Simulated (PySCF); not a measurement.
## Cu(NH3)Ph: computed shieldings and shifts

Cu(NH3)Ph, C6H8CuN, point group C1.

Bonds: Cu1-N2, Cu1-C6, C6-C7, C6-C11, C7-C8, C8-C9, C9-C10, C10-C11. N2 carries H3, H4, H5; C7 carries H12; C8 carries H13; C9 carries H14; C10 carries H15; C11 carries H16.

GIAO calculations in PySCF 2.14.0 with density-fitted response routines on the PBE0-D3(BJ)/def2-SVP structure: isolated species, non-relativistic, equivalent atoms averaged; basis pcSseg-1 (pcSseg-2 on Cu).

Problem. Give the isotropic shieldings (ppm) with B3LYP, PBE, PBE0.

Solution. 
```json
{"atoms": "Cu1", "environment": "Cu bonded to C, N", "B3LYP": "845", "PBE": "689", "PBE0": "912"}
{"atoms": "N2", "environment": "nitrogen bonded to Cu, 3 H", "B3LYP": "253.2", "PBE": "250.9", "PBE0": "258.0"}
{"atoms": "C6", "environment": "carbon bonded to 2 C, Cu", "B3LYP": "16.1", "PBE": "21.3", "PBE0": "23.3"}
{"atoms": "C7/C11", "environment": "carbon bonded to 2 C, H", "B3LYP": "32.4", "PBE": "36.4", "PBE0": "38.3"}
{"atoms": "C8/C10", "environment": "carbon bonded to 2 C, H", "B3LYP": "47.1", "PBE": "50.7", "PBE0": "52.8"}
{"atoms": "C9", "environment": "carbon bonded to 2 C, H", "B3LYP": "48.9", "PBE": "52.3", "PBE0": "54.6"}
{"atoms": "H12/H16", "environment": "hydrogen on a carbon bonded to 2 C", "B3LYP": "23.95", "PBE": "23.72", "PBE0": "23.69"}
{"atoms": "H13/H15", "environment": "hydrogen on a carbon bonded to 2 C", "B3LYP": "24.45", "PBE": "24.24", "PBE0": "24.19"}
{"atoms": "H14", "environment": "hydrogen on a carbon bonded to 2 C", "B3LYP": "24.45", "PBE": "24.24", "PBE0": "24.19"}
{"atoms": "H3/H4/H5", "environment": "hydrogen on a nitrogen bonded to Cu", "B3LYP": "29.91", "PBE": "29.74", "PBE0": "29.79"}
{"atoms": "HOMO–LUMO gap (eV)", "environment": "–", "B3LYP": "5.00", "PBE": "3.53", "PBE0": "5.51"}
```

Problem. And the chemical shifts, against references computed in the same way?

Solution. 
```tsv
atoms	nucleus, reference	B3LYP	PBE	PBE0
N2	¹⁵N, NH3	10.3	14.2	7.7
C6	¹³C, TMS	163.2	158.7	161.1
C7/C11	¹³C, TMS	146.8	143.7	146.1
C8/C10	¹³C, TMS	132.2	129.3	131.6
C9	¹³C, TMS	130.3	127.7	129.8
H12/H16	¹H, TMS	7.43	7.47	7.58
H13/H15	¹H, TMS	6.94	6.96	7.08
H14	¹H, TMS	6.94	6.96	7.07
H3/H4/H5	¹H, TMS	1.48	1.46	1.47
```

Problem. Which part of the shielding of Cu1 depends on the functional?

Solution. Diamagnetic: B3LYP 2408, PBE 2407, PBE0 2408 ppm; paramagnetic: B3LYP -1563, PBE -1718, PBE0 -1496 ppm. The diamagnetic part, set mainly by inner electrons, hardly moves; the paramagnetic part goes with low-lying magnetically allowed excitations and carries the spread.

Problem. What couplings does PBE/pcJ-1 (pcSseg-1 on Cu) (spin–dipole term only in couplings to heteroatoms) give?

Solution. ¹J(C9,H14) = 150.0, ¹J(C7,H12) = 148.9, ¹J(C8,H13) = 148.0, ¹J(N2,H3) = -62.3, ¹J(C8,C9) = 54.8, ¹J(C7,C8) = 51.7, ¹J(C6,C7) = 42.8, ²J(N2,C6) = -12.8, ²J(H3,H4) = -9.7, ²J(C6,H12) = 5.8, ²J(C8,H12) = 3.2, ²J(C6,C8) = -2.6, ²J(C7,H13) = 2.0, ³J(C7,C10) = 11.1 Hz (averaged over equivalent pairs; isotopes ¹³C, ¹H, ¹⁵N).

Experimental scales use liquid or dissolved standards, which lie at an offset from isolated NH3 (liquid NH3: subtract about 20 ppm).

Wall-clock times with 16 atoms in the input: B3LYP/pcSseg-1 Cu:pcSseg-2 NMR shielding, 30 s; PBE0/pcSseg-1 Cu:pcSseg-2 NMR shielding, 41 s; PBE/pcSseg-1 Cu:pcSseg-2 NMR shielding, 50 s; PBE/pcJ-1 Cu:pcSseg-1 indirect spin-spin coupling, 57 s. They ran on one thread of Intel Xeon 6975P-C. This isn't a like-for-like benchmark. The hosts were shared with other jobs.
